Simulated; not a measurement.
The numbers below are computed, except where a source is named.
Species: At III. Configuration: [Hg] 6p3. Level of theory: scalar-relativistic Kohn-Sham, LDA (Slater exchange, Perdew-Wang correlation), spin-polarised, spherical densities, finite nucleus; open shells are filled with parallel spins first (spin-orbit coupling, left out, can overturn this in heavy ions); Fermi nuclear charge, rms radius 5.5391 fm; hard spherical wall at 20 bohr (a radial shooting solver on a logarithmic mesh with Libxc functionals).

Unscreened Slater integrals over Kohn-Sham orbitals (eV). They are taken over the spin-up orbitals. Empty in this configuration: 7s.

integral     value
F0(6p,6p)   10.469
F2(6p,6p)   5.7476
F0(6p,6s)   11.463
G1(6p,6s)   7.1712
F0(6p,5d)   12.790
F2(6p,5d)   4.1666
G1(6p,5d)   1.4799
G3(6p,5d)   1.3129
F0(6p,5p)   13.127
F2(6p,5p)   3.3170
G0(6p,5p)  0.57024
G2(6p,5p)  0.77633
F0(6p,7s)   6.9142
G1(6p,7s)  0.88027
F0(6s,6s)   12.973
F0(6s,5d)   15.299
G2(6s,5d)   3.0164
F0(6s,5p)   15.870
G1(6s,5p)   1.2873
F0(6s,7s)   7.1523
G0(6s,7s)  0.40496
F0(5d,5d)   21.859
F2(5d,5d)   11.501
F4(5d,5d)   7.7359
F0(5d,5p)   24.087
F2(5d,5p)   12.339
G1(5d,5p)   15.181
G3(5d,5p)   9.4929
F0(5d,7s)   7.5548
G2(5d,7s)  0.40002
F0(5p,5p)   27.322
F2(5p,5p)   14.736
F0(5p,7s)   7.6671
G1(5p,7s)  0.22488
F0(7s,7s)   5.7865

Derived for the open shells (J is the average intra-shell exchange parameter used in DFT+U). 6p: J = F2/5 = 1.150 eV.

Run time: the calculation behind this took 0.33 s of wall time on one thread (processor not recorded).
